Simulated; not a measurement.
All-electron atom: Np+ in [Rn] 5f4 6d0.5 7s1 7p0.5 (fractional occupations, a model configuration). Calculated with a radial shooting solver on a logarithmic mesh with Libxc functionals: scalar-relativistic Kohn-Sham, r2SCAN, spin-polarised, spherical densities, finite nucleus; open shells are filled with parallel spins first (spin-orbit coupling, left out, can overturn this in heavy ions); meta-GGA in the generalised Kohn-Sham scheme; Fermi nuclear charge, rms radius 5.7436 fm.

Radial electron density D(r) = 4 pi r^2 rho(r):

```
   r/bohr * D(r) (the largest magnitude, 179, reaches the edge; | marks zero)
 0.001427 |          *
 0.001965 |               *
 0.002728 |                      *
 0.003756 |                             *
 0.005215 |                                    *
 0.007181 |                                        *
 0.009969 |                                        *
  0.01373 |                                     *
  0.01906 |                                    *
  0.02625 |                                           *
  0.03643 |                                                      *
  0.05058 |                                                     *
  0.06965 |                                            *
  0.09669 |                                                  *
   0.1332 |                                                   *
   0.1848 |                                  *
   0.2545 |                                     *
   0.3534 |                                *
   0.4866 |               *
   0.6755 |           *
   0.9303 |       *
    1.291 |   *
    1.778 | *
    2.469 |*
    3.427 *
     4.72 *
    6.552 *
    9.023 *
    12.53 *
```

D(r) has 4 maxima, at r = 0.00843, 0.0417, 0.116, 0.287 bohr, and minima at 0.0170, 0.0737, 0.205 bohr, inside which lie 1.84, 10.84, 30.09 electrons.

Time and hardware: the run behind this took 0.43 s (wall time) on one thread (processor not recorded).
